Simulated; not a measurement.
Reactions of C$_{2}$H$_{7}$BFGa (`C[BH][Ga]([CH3])[F]`).

Computed with an electronic-structure code on PBE0-D4/def2-TZVP structures; ΔE is electronic, products minus reactants. CCSD(T)/CBS adds triple-zeta CCSD(T) − MP2 to the extrapolated MP2 energy (def2 sets, frozen cores). This one scheme is used for every species. Functionals use def2-TZVPP. For Ga outer-core shells are correlated without core-valence functions, which leaves a few kJ/mol of doubt a bond. Scalar relativity is left out up to krypton. Each species was taken in one conformer, which may not be the lowest.

| reaction | CCSD(T)/CBS(def2) (kcal/mol) |
| --- | --- |
| `C[BH][Ga]([CH3])[F]` + `O=C(O)O` → `CBOC(=O)O` + `[CH3][GaH][F]` | -30.7 |
| `C[BH][Ga]([CH3])[F]` + `CC[SiH3]` → `CB[SiH2]CC` + `[CH3][GaH][F]` | ? |
| `C[BH][Ga]([CH3])[F]` + CH₃SH → `C[S][Ga]([CH3])[F]` + `BC` | -23.9 |
| `C[BH][Ga]([CH3])[F]` + `C[SiH2]F` → `CB[SiH](C)F` + `[CH3][GaH][F]` | 3.9 |
| `C[BH][Ga]([CH3])[F]` + `CC(=O)O` → `CBOC(C)=O` + `[CH3][GaH][F]` | -29.9 |
| `C[BH][Ga]([CH3])[F]` + CH₃OH → `CBOC` + `[CH3][GaH][F]` | ? |

(1) Fill in the missing values. (Estimate.)

Largest T1 diagnostic: 0.015, for `CC(=O)O`.

Results:

(1) The program gave: `C[BH][Ga]([CH3])[F]` + `CC[SiH3]` → `CB[SiH2]CC` + `[CH3][GaH][F]`: +2.9 kcal/mol; `C[BH][Ga]([CH3])[F]` + CH₃OH → `CBOC` + `[CH3][GaH][F]`: -39.2 kcal/mol.

Wall times of runs on species here (6 to 16 atoms): PBE0-D4/def2-TZVPP single point (15 runs), 0.35 to 4.1 s each on 2 to 4 threads; CCSD(T)/def2-TZVPP single point (15 runs), 1.4 s to 8.6 min each on 2 to 4 threads, plus one NVIDIA H100 GPU for one of the runs. They ran on various AMD EPYC, Arm Neoverse and Intel Xeon processors (where recorded). Some hosts and some GPUs were shared, so the times are rough. The program was a development build.
